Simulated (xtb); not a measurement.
xtb input:

```bash
xtb mol.xyz --gfn 2 --ohess tight --chrg 0 --uhf 2
```
mol.xyz:
```
6

C     -0.98318944    -0.04113517    -0.01914125
Si     0.80044872     0.02195971     0.03797594
H     -1.55454174     0.87801839    -0.10712961
H     -1.48856161    -0.97587969    -0.02489743
H      1.66374659    -1.15057798     0.11889650
H      1.54547187     1.30706602     0.04388268
```

Q: Which total energy does the run end on?

A: -5.74816 Eh (GFN2-xTB).
